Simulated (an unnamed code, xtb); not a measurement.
# Isomers of CH6GeN2Si in order of energy

4 gas-phase structures of CH6GeN2Si, from a drawn sample of its isomers (lower ones may exist). Each was relaxed with GFN2-xTB; where two conformers were screened, the lower at r2SCAN-D4/def2-SVP is listed:

A. `N#[C][Ge@@H]([NH2])[SiH3]`, a singlet
B. `N#C[Si@@H](N)[GeH3]`, a singlet
C. `N#C[SiH2][GeH2][NH2]`, a singlet
D. `N#[C][GeH2][SiH2]N`, a singlet

**Question.** Make a reasoned guess at their ranking by r2SCAN-D4/def2-SVP single-point energy.

**Answer.** Calculated order at r2SCAN-D4/def2-SVP: B (0.0), D (5.1), C (12.3), A (15.1) kcal/mol.

Energies above the lowest of each column, in kcal/mol; the last columns are at B3LYP/def2-SVP geometries:

| structure | GFN2-xTB | HF/STO-3G | r2SCAN-D4/def2-SVP | B3LYP/def2-SVP | CCSD(T)/def2-SVP + ΔMP2/def2-TZVPP |
| --- | --- | --- | --- | --- | --- |
| B | 4.1 | 0.0 | 0.0 | 0.0 | 0.0 |
| D | 0.0 | 4.0 | 5.1 | 4.8 | 4.1 |
| C | 11.0 | 6.3 | 12.3 | 12.2 | 12.4 |
| A | 7.0 | 7.0 | 15.1 | 15.1 | 14.3 |

CCSD(T)/def2-SVP + ΔMP2/def2-TZVPP puts B lowest; GFN2-xTB picks D. Flexible structures stand in one conformer each, not always the lowest. B keeps a small imaginary mode. ΔMP2 is the change of the MP2 energy from the smaller to the larger basis.

Over these structures GFN2-xTB departs from r2SCAN-D4/def2-SVP by 4.0 kcal/mol on average once a common shift is removed. The r2SCAN-D4/def2-SVP energy: about 1.6 s on a shared host (unnamed code).

Hardware for the timed runs behind this: 2 threads of Intel Xeon Platinum 8488C (Sapphire Rapids). The machines were shared, and the unnamed code was a development build.
